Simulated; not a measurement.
Effect of the nuclear size on neutral lawrencium, [Rn] 5f14 7s2 7p1. All-electron calculation, Dirac Kohn-Sham, relativistic LDA (MacDonald-Vosko exchange, VWN5 correlation), spin-unpolarised, spherical densities, finite nucleus; open shells fill j = l - 1/2 first; Fermi nuclear charge, rms radius 5.95 fm. Program: a radial shooting solver on a logarithmic mesh with Libxc functionals. The rms radius is varied about that value; shifts are against it.

| rms radius (fm) | total energy shift (eV) | density at nucleus (e/bohr^3) | 1s1/2 shift (meV) | 2s1/2 shift (meV) | 5p1/2 shift (meV) | 6s1/2 shift (meV) | 6p1/2 shift (meV) | 7s1/2 shift (meV) | 7p1/2 shift (meV) |
|---|---|---|---|---|---|---|---|---|---|
| 4.9296 | -339 | 1.773e+07 | -125000 | -23900 | -45.7 | -85.7 | -1.61 | -5.74 | 1.64 |
| 5.3637 | -196 | 1.665e+07 | -72600 | -13800 | -26.5 | -49.6 | -0.942 | -3.32 | 0.948 |
| 5.9465 | 0 | 1.542e+07 | 0.000 | 0.000 | 0.000 | 0.000 | 0.000 | 0.000 | 0.000 |
| 6.1963 | 85.8 | 1.495e+07 | 31700 | 6040 | 11.6 | 21.7 | 0.420 | 1.45 | -0.414 |
| 7.4153 | 517 | 1.308e+07 | 191000 | 36400 | 70.5 | 130 | 2.60 | 8.71 | -2.49 |

Slopes of the eigenvalues against <r^2> in GHz/fm^2, as finite differences over the two radii next to the reference (eigenvalue slopes, not the field-shift constants of lines): 1s1/2 2620000, 2s1/2 500000, 5p1/2 958, 6s1/2 1790, 6p1/2 34.2, 7s1/2 120, 7p1/2 -34.2.

Run times: 5 timed runs behind this took 0.26 s of wall time each, on one thread (processor not recorded).
